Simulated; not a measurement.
Values are calculated unless marked as measured or tabulated.
Fr77+, configuration [Ne]. Code: a radial shooting solver on a logarithmic mesh with Libxc functionals. Model: non-relativistic Kohn-Sham, PBE, spin-polarised, spherical densities, point nucleus; relativity is left out, which matters for an element this heavy. Some entries of the table are withheld. Estimate them.

orbital,occ.,eigenvalue (eV),r(max) (bohr),<r^2> (bohr^2)
1s,2,(1),(2),0.0004032
2s,2,(3),(4),0.006016
2p,6,(5),0.04798,(6)

Answer. 
(1) 1s eigenvalue (eV): -96783.30
(2) 1s r(max) (bohr): 0.01154
(3) 2s eigenvalue (eV): -22221.02
(4) 2s r(max) (bohr): 0.06203
(5) 2p eigenvalue (eV): -21800.56
(6) 2p <r^2> (bohr^2): 0.004407

Cost: the calculation behind this needed 0.06 s of wall time on one thread (processor not recorded).
